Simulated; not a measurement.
```yaml
crystal:
  periodic: [false, false, false]
  atoms:
    - {symbol: C, position_ang: [-1.036992, 1.169573, -0.071964]}
    - {symbol: Si, position_ang: [0.243765, -0.073965, -0.561508]}
    - {symbol: C, position_ang: [1.091794, -1.156187, 0.607375]}
    - {symbol: O, position_ang: [-0.039353, -1.669368, -0.193721]}
    - {symbol: H, position_ang: [-0.625560, 2.181959, -0.095498]}
    - {symbol: H, position_ang: [-1.403746, 0.962705, 0.934851]}
    - {symbol: H, position_ang: [-1.883728, 1.137318, -0.762828]}
    - {symbol: H, position_ang: [0.830886, 0.182964, -1.897924]}
    - {symbol: H, position_ang: [2.032492, -1.649401, 0.370269]}
    - {symbol: H, position_ang: [0.873542, -1.136599, 1.673948]}
basis:
  gaussian: {orbitals: aug-cc-pVTZ}
total_charge: 1
magnetization: {spin_polarized: true, initial_magnetization: 1}
hamiltonian: {xc: {name: HF}}
correlation: {active_space: {window: {electrons: 40, orbitals: 30}}}
output: {forces: true}
```

```sh
$ dft run in.yaml --threads 2 --pin off --events-out ev --progress --plain --max-ram 4352MiB
```

**Question.** How does the program answer? (Best estimate.)

**Answer.** Computed: The input was rejected before any iteration.
```
Error: invalid value for `correlation.active_space`: it starts from restricted Hartree–Fock orbitals; set hamiltonian.xc: hf without magnetization.spin_polarized
```
